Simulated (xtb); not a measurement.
C₃H₁₁AlO, charge -1, doublet, at the geometry of the source list (GFN-xTB shapes and energies of metal compounds can be far from the true ones) (a state made from the parent by changing its charge; the spin is typed, not shown lowest); GFN1-xTB run with xtb.

Input for xtb:
```
$ xtb mol.xyz --gfn 1 --chrg -1 --uhf 1 --ohess --json

# file mol.xyz
16

Al     0.10960000    -0.11830000    -0.09920000
C      1.11410000     1.39920000    -0.95560000
H      1.80290000     1.01080000    -1.71340000
H      1.74210000     1.95750000    -0.25210000
H      0.49810000     2.14440000    -1.47530000
C      1.07960000    -1.12560000     1.33950000
H      1.43320000    -0.50290000     2.17090000
H      1.97280000    -1.62070000     0.94490000
H      0.47390000    -1.92070000     1.78840000
C     -1.33550000    -1.05110000    -1.13940000
H     -1.96270000    -0.38920000    -1.75070000
H     -2.02020000    -1.64000000    -0.51910000
H     -0.89510000    -1.76390000    -1.84420000
O     -1.12560000     0.94590000     1.03830000
H     -2.07790000     0.97520000     0.91980000
H     -0.80930000     1.69930000     1.54730000
```

What the program printed (banner, timings and long lists left out):

```
   ID    Z sym.   atoms
    1   13 Al     1
    2    6 C      2, 6, 10
    3    1 H      3-5, 7-9, 11-13, 15, 16
    4    8 O      14

           -------------------------------------------------
          |                Calculation Setup                |
           -------------------------------------------------

           -------------------------------------------------
          |                 G F N 1 - x T B                 |
           -------------------------------------------------

          ...................................................
          :                      SETUP                      :
          :.................................................:
          :  # basis functions                  48          :
          :  # atomic orbitals                  47          :
          :  # shells                           33          :
          :  # electrons                        33          :
          :  # halogen bonds                     0          :
          :  max. iterations                   250          :
          :  Hamiltonian                  GFN1-xTB          :
          :  restarted?                      false          :
          :  GBSA solvation                  false          :
          :  PC potential                    false          :
          :  electronic temp.          300.0000000     K    :
          :  accuracy                    1.0000000          :
          :  -> integral cutoff          0.2500000E+02      :
          :  -> integral neglect         0.1000000E-07      :
          :  -> SCF convergence          0.1000000E-05 Eh   :
          :  -> wf. convergence          0.2000000E-04 e    :
          :  Broyden damping             0.4000000          :
          :  net charge                         -1          :
          :  unpaired electrons                  1          :
          ...................................................

 iter      E             dE          RMSdq      gap      omega  full diag
   1    -18.4862501 -0.184863E+02  0.714E+00    1.26       0.0  T
   2    -18.5099488 -0.236987E-01  0.440E+00    1.12       1.0  T
   3    -18.4695802  0.403686E-01  0.148E+00    1.43       1.0  T
   4    -18.5200546 -0.504744E-01  0.627E-01    1.03       1.0  T
   5    -18.5246516 -0.459694E-02  0.408E-01    0.97       1.0  T
   6    -18.5334477 -0.879613E-02  0.380E-02    0.88       1.0  T
   7    -18.5334807 -0.330353E-04  0.265E-02    0.88       1.0  T
[...]
 * total energy  :   -18.4046262 Eh     change       -0.8237455E-04 Eh
 * total energy  :   -18.4046638 Eh     change       -0.3766244E-04 Eh
 * total energy  :   -18.4046956 Eh     change       -0.3176316E-04 Eh
 * total energy  :   -18.4047192 Eh     change       -0.2362058E-04 Eh
 * total energy  :   -18.4047383 Eh     change       -0.1903931E-04 Eh
 * total energy  :   -18.4047555 Eh     change       -0.1720646E-04 Eh
 * total energy  :   -18.4047690 Eh     change       -0.1358517E-04 Eh
 * total energy  :   -18.4047818 Eh     change       -0.1273391E-04 Eh
 * total energy  :   -18.4047911 Eh     change       -0.9333286E-05 Eh
 * total energy  :   -18.4047986 Eh     change       -0.7487587E-05 Eh
 * total energy  :   -18.4048024 Eh     change       -0.3844553E-05 Eh
 * total energy  :   -18.4048056 Eh     change       -0.3200654E-05 Eh
   *** GEOMETRY OPTIMIZATION CONVERGED AFTER 40 ITERATIONS ***
         :: total energy             -18.404805649584 Eh    ::
[...]
       6    107.48    -0.98803 ( 95.53%)    -0.82964 (  4.47%)    -0.98095
       7    124.48    -0.90329 ( 97.46%)    -0.78618 (  2.54%)    -0.90032
       8    161.25    -0.75583 ( 99.08%)    -0.70954 (  0.92%)    -0.75540
       9    170.69    -0.72387 ( 99.27%)    -0.69269 (  0.73%)    -0.72364
      10    254.28    -0.50707 ( 99.85%)    -0.57465 (  0.15%)    -0.50717
      11    283.94    -0.45016 ( 99.90%)    -0.54198 (  0.10%)    -0.45025
   ------------------------------------------------------------------------

   temp. (K)  partition function   enthalpy   heat capacity  entropy
                                   cal/mol     cal/K/mol   cal/K/mol   J/K/mol
 298.15  VIB  0.133E+07             7148.440     34.837     47.137
         ROT  0.267E+06              888.752      2.981     27.810
         INT  0.354E+12             8037.192     37.818     74.947
         TR   0.827E+27             1481.254      4.968     39.389
         TOT                        9518.4464    42.7859   114.3364   478.3836

       T/K    H(0)-H(T)+PV         H(T)/Eh          T*S/Eh         G(T)/Eh
   ------------------------------------------------------------------------
    298.15    0.151686E-01    0.132704E+00    0.543249E-01    0.783790E-01
   ------------------------------------------------------------------------

         :::::::::::::::::::::::::::::::::::::::::::::::::::::
         ::                  THERMODYNAMIC                  ::
         :::::::::::::::::::::::::::::::::::::::::::::::::::::
         :: total free energy         -18.326426663379 Eh   ::
         ::.................................................::
         :: total energy              -18.404805649584 Eh   ::
         :: zero point energy           0.117535296888 Eh   ::
         :: G(RRHO) w/o ZPVE           -0.039156310683 Eh   ::
         :: G(RRHO) contrib.            0.078378986205 Eh   ::
         :::::::::::::::::::::::::::::::::::::::::::::::::::::

optimized geometry written to: xtbopt.xyz

           -------------------------------------------------
          | TOTAL ENERGY              -18.404805649584 Eh   |
          | TOTAL ENTHALPY            -18.272101742832 Eh   |
          | TOTAL FREE ENERGY         -18.326426663379 Eh   |
          | GRADIENT NORM               0.000962279429 Eh/α |
          | HOMO-LUMO GAP               4.341033199752 eV   |
           -------------------------------------------------

normal termination of xtb
```
